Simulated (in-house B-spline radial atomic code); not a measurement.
## No XIX (No18+): [Xe] 4f14 5d10 (5f5/2)4 6s2

Method: Dirac-Hartree-Fock, average of the jj configuration, Fermi nucleus of rms radius 5.89892 fm. Calculated with a B-spline radial code for spherical atoms.

Z_r = [3n² - l(l+1)]/(2<r>); Z_e = n√(-2ε); the last column is Slater's effective charge. Values are occupation-weighted means over j. An effective charge above Z reflects the relativistic contraction of the inner shells.

```csv
shell,electrons,ε (eV),<r> (bohr),Z_r,Z_e,Slater
1s,2,-150790,0.01162,129.09,105.27,101.70
2s,2,-29864,0.04783,125.45,93.70,97.85
2p,6,-24570,0.04588,108.98,84.99,97.85
3s,2,-8166.2,0.1252,107.80,73.50,90.75
3p,6,-6689.6,0.1308,95.60,66.52,90.75
3d,10,-5317.1,0.1217,86.29,59.31,80.85
4s,2,-2534.4,0.2696,89.03,54.59,74.25
4p,6,-2039.2,0.2917,78.84,48.97,74.25
4d,10,-1524.7,0.304,69.07,42.34,62.85
4f,14,-1053.3,0.2933,61.36,35.19,51.45
5s,2,-893.93,0.5426,69.11,40.53,44.35
5p,6,-724.57,0.6038,60.45,36.49,44.35
5d,10,-536.07,0.6787,50.83,31.38,30.85
6s,2,-395.13,1.02,52.96,32.33,22.95
5f,4,-373.97,0.7764,40.57,26.21,22.95
```

The least bound orbital is 5f5/2 at -374 eV, while the most diffuse is 6s1/2 (<r> = 1.02 bohr against 0.7764 bohr): energy order and size order differ.

For the 1s electron the small component carries 16.3 % of the norm, the zero-frequency Breit interaction raises the level by 739 eV, self-energy by 541.3 eV, and vacuum polarisation lowers it by 159.3 eV.

Timing: the calculation behind this took 1.6 s (wall time) on one thread (processor not recorded).
